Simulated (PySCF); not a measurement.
Output of ΔSCF core-hole calculations on `CC#N->[Si](Cl)(Cl)(Cl)(Cl)<-N#CC` (cis-Si(NCMe)2Cl4).

Computed with delta-SCF UKS SCAN, pcX-2 on the ionised atom, pcseg-1 elsewhere, spin-free X2C (PySCF 2.14.0). The program numbers atoms from 0. The cycles run on a coarse integration grid; for E(ground) and E(ion) the exchange–correlation energy is redone on a finer one, so they differ from the last cycle, and only they enter the binding energy.

```
ground state, core basis on atom 15 (Cl), 246 functions
  cycle   1  E = -2401.79412586  |g| = 4.85e-01
  cycle   2  E = -2401.79421687  |g| = 4.94e-02
  cycle   3  E = -2401.79334097  |g| = 7.31e-02
  cycle   4  E = -2401.79417367  |g| = 4.01e-02
  cycle   5  E = -2401.79451703  |g| = 5.79e-03
  cycle   6  E = -2401.79452884  |g| = 1.18e-03
  cycle   7  E = -2401.79453210  |g| = 1.63e-04
  E(ground) = -2401.84321139 Eh
hole in Cl 1s of atom 15
  cycle   1  E = -2296.64229654  |g| = 5.47e+00
  cycle   2  E = -2297.03951038  |g| = 2.19e+00
  cycle   3  E = -2297.38636901  |g| = 1.03e+00
  cycle   4  E = -2297.57846671  |g| = 8.38e-01
  ...
  cycle   9  E = -2297.90100740  |g| = 1.91e-03
  cycle  10  E = -2297.90100782  |g| = 1.68e-03
  cycle  11  E = -2297.90101112  |g| = 1.58e-04
  E(ion) = -2297.95716209 Eh   <S^2> = 0.7520   hole on atom = 1.000
```

**Question.** What is the Cl 1s binding energy of atom 15?

**Answer.** (-2297.957162 − (-2401.843211)) Eh × 27.2114 eV/Eh = 2826.88 eV, for the chlorine bonded to Si.

```
ground state, core basis on atom 7 (Cl), 246 functions
  cycle   1  E = -2401.79437909  |g| = 4.85e-01
  cycle   2  E = -2401.79444671  |g| = 4.86e-02
  cycle   3  E = -2401.79383725  |g| = 6.34e-02
  cycle   4  E = -2401.79447784  |g| = 3.64e-02
  cycle   5  E = -2401.79475479  |g| = 8.47e-03
  cycle   6  E = -2401.79477192  |g| = 1.37e-03
  cycle   7  E = -2401.79477228  |g| = 5.74e-04
  cycle   8  E = -2401.79477234  |g| = 1.50e-04
  E(ground) = -2401.84355915 Eh
hole in Cl 1s of atom 7
  cycle   1  E = -2296.64308585  |g| = 5.47e+00
  cycle   2  E = -2297.17615819  |g| = 2.14e+00
  cycle   3  E = -2297.55521044  |g| = 8.51e-01
  cycle   4  E = -2297.64907638  |g| = 7.33e-01
  ...
  cycle   9  E = -2297.89813090  |g| = 4.70e-03
  cycle  10  E = -2297.89813822  |g| = 8.39e-04
  cycle  11  E = -2297.89814434  |g| = 1.23e-04
  E(ion) = -2297.95405571 Eh   <S^2> = 0.7520   hole on atom = 1.000
```

**Question.** What is the Cl 1s binding energy of atom 7?

**Answer.** (-2297.954056 − (-2401.843559)) Eh × 27.2114 eV/Eh = 2826.98 eV, for the chlorine bonded to Si.

```
ground state, core basis on atom 0 (Si), 246 functions
  cycle   1  E = -2401.58325225  |g| = 6.80e-01
  cycle   2  E = -2401.36872675  |g| = 1.18e+00
  cycle   3  E = -2401.67521873  |g| = 4.28e-01
  cycle   4  E = -2401.71455457  |g| = 1.07e-01
  cycle   5  E = -2401.71722753  |g| = 2.84e-02
  cycle   6  E = -2401.71745674  |g| = 6.01e-03
  cycle   7  E = -2401.71745920  |g| = 3.01e-03
  cycle   8  E = -2401.71746027  |g| = 5.24e-04
  cycle   9  E = -2401.71745906  |g| = 1.67e-04
  E(ground) = -2401.74176897 Eh
hole in Si 2p of atom 0
  cycle   1  E = -2397.35292517  |g| = 1.26e+00
  cycle   2  E = -2396.20644242  |g| = 1.93e+00
  cycle   3  E = -2397.37215130  |g| = 8.34e-01
  cycle   4  E = -2397.62698652  |g| = 4.12e-01
  ...
  cycle   9  E = -2397.70367087  |g| = 1.42e-03
  cycle  10  E = -2397.70367435  |g| = 8.60e-04
  cycle  11  E = -2397.70367168  |g| = 2.08e-04
  E(ion) = -2397.73321606 Eh   <S^2> = 0.7517   hole on atom = 1.003
```

**Question.** What energy does this spin-free Si 2p hole on atom 0 cost, and which doublet follows from it?

**Answer.** (-2397.733216 − (-2401.741769)) Eh × 27.2114 eV/Eh = 109.08 eV. With the spin–orbit matrix of the shell the program then gives 2p3/2 = 108.91 eV and 2p1/2 = 109.54 eV; their weighted mean, 109.12 eV, differs from that hole by +0.04 eV, as the three ground-state 2p orbitals of the atom aren't degenerate.

The ground state is recomputed for each atom, because the flexible core basis sits on the ionised atom alone; energies of different blocks can't be mixed. Geometry: PBE0-D3(BJ)/def2-SVP; no solvent, vibrations or thermal averaging.
Labels such as C1 count atoms from 1, the log's own numbers from 0.
